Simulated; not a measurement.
A made-up structure of CH3BClSi (charge -1), closed shell:

B1  (-0.568, 1.265, -0.235)
C2  (-0.006, -0.296, -0.128)
Si3  (1.269, -0.762, 1.358)
Cl4  (-0.649, -1.616, -1.504)
H5  (-1.428, 1.692, -1.192)
H6  (-0.143, 2.161, 0.685)
H7  (1.525, -2.443, 1.015)
(Å)

It is relaxed with PBE-D4/def2-SVPD and then PBE0-D4/def2-TZVPD. Atoms count as bonded within 1.22 times the sum of their covalent radii (H–H: 0.88 Å). The end point is not checked to be a true minimum.

Task: Does its bonding change? (Judge from chemistry; the calculation decides.)

Result: Computed: Yes. Formed: Si3–H7; broken: none.

Where it ends: The first stage lowers the energy by 1.27 eV in 6 steps. It ends as CH₃BClSi ([BH2][C]([SiH])[Cl]), total charge -1:
| atom | x (Å) | y (Å) | z (Å) |
| --- | --- | --- | --- |
| B1 | -0.5070 | 1.1292 | -0.2096 |
| C2 | -0.0046 | -0.2644 | -0.1146 |
| Si3 | 1.1335 | -0.6802 | 1.2125 |
| Cl4 | -0.5784 | -1.4426 | -1.3435 |
| H5 | -1.2762 | 1.5103 | -1.0626 |
| H6 | -0.1270 | 1.9295 | 0.6117 |
| H7 | 1.3598 | -2.1817 | 0.9061 |

Labels in which every atom is bracketed show which atoms are joined, not bond orders.

For scale, one of the runs: PBE0-D4/def2-TZVPD relaxation, 190 basis functions, launched by `dft run in.yaml --threads 2 --pin off --events-out ev --progress --plain --max-ram 4352MiB`. Hardware: 2 CPU threads of an Arm Neoverse V2, shared host. Wall time about 37 s.
